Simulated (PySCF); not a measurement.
K (SMILES [K+]), charge +1, singlet.

PySCF was given this input:
```python
from pyscf import gto, scf, dft

mol = gto.Mole()
mol.atom = '''
    K     0.000000    0.000000    0.000000
'''
mol.basis = 'sto-3g'
mol.charge = 1
mol.spin = 0
mol.verbose = 4
mol.build()

mf = dft.RKS(mol)
mf.xc = 'r2scan'
mf.kernel()
mf.analyze()
```

### Question
Predict the total energy from R2SCAN/STO-3G (PySCF).

### Answer
-593.6471 Eh

### Question
What is the computed HOMO-LUMO gap (R2SCAN/STO-3G)?

### Answer
20.92 eV

### Question
What HOMO energy does R2SCAN/STO-3G give?

### Answer
-25.22 eV
